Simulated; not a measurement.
## A barrier at the coupled-cluster level

Start structure (CH5AlClNO, singlet), relaxed at PBE0-D4/def2-TZVP:

```
10
angstrom
Al -0.7083 1.1151 0.5630
N 0.6708 0.0351 0.4271
C 0.8604 -1.0956 -0.4555
O -2.1082 0.9936 -0.3692
H -2.2655 0.3360 -1.0428
Cl -0.6183 2.6549 1.9695
H 1.4654 0.1892 1.0290
H -0.0216 -1.2338 -1.0861
H 1.0096 -2.0328 0.0933
H 1.7155 -0.9616 -1.1282
```

The step: CH₅AlClNO ([CH3][NH][Al]([OH])[Cl]) → CH₅N ([CH3][NH2]) + AlClO (still joined by a long Al–N bond); bonds formed: N2–H5; bonds broken: O4–H5; bonds weakened to dative contacts: Al1–N2. Program: an electronic-structure code. Basis: def2-TZVPP and def2-QZVPP. Cores are frozen in the correlated methods. Extrapolation: Hartree–Fock as exp(−7.88 √X), correlation as X^−2.97. Energies below are by CCSD(T) at an estimated basis limit (MP2 extrapolated from triple and quadruple zeta, plus CCSD(T) − MP2 in triple zeta).

(1) What are the electronic barrier and the energy of the step, from the start structure to the end structure? (Judge from chemistry; the value comes from the calculation.)

T1 diagnostic: at most 0.019.

## Answers

(1) Computed: Barrier 52.54 kcal/mol; step energy 41.90 kcal/mol (uphill); reverse barrier, their difference, 10.64 kcal/mol. Barrier and step energy count from the start structure, the reverse barrier from the end structure.

The saddle point: One imaginary mode of 1208i cm⁻¹.
```csv
pair,start (Å),saddle (Å),end (Å)
N2–H5,3.30,1.22,1.02
Al1–N2,1.76,1.92,2.00
O4–H5,0.95,1.42,2.71
```

Zero-point energy (harmonic, PBE0-D4): ZPE is 43.76 kcal/mol at the start and 42.48 kcal/mol at the saddle, so the barrier goes from 52.54 to 51.27 kcal/mol.

First-order rate constant out of the start structure at 498 K by transition-state theory, with harmonic vibrational free energies alone and no tunnelling: ΔA‡ = 52.79 kcal/mol, so k = (kB T/h) exp(−ΔA‡/kB T) ≈ 10^-10 s⁻¹ (an order of magnitude at best: rotation, the number of equivalent paths and anharmonicity are left out).

Labels in which every atom is bracketed show which atoms are joined, not bond orders.

For scale, one of the runs: CCSD(T)/def2-TZVPP, 247 basis functions, launched by `dft run in.yaml --threads 4 --pin off --events-out ev --progress --plain --max-ram 9574MiB`. The run took 4.3 min on 4 CPU threads of an AMD EPYC (shared host), with 5 GiB of host memory at its peak.
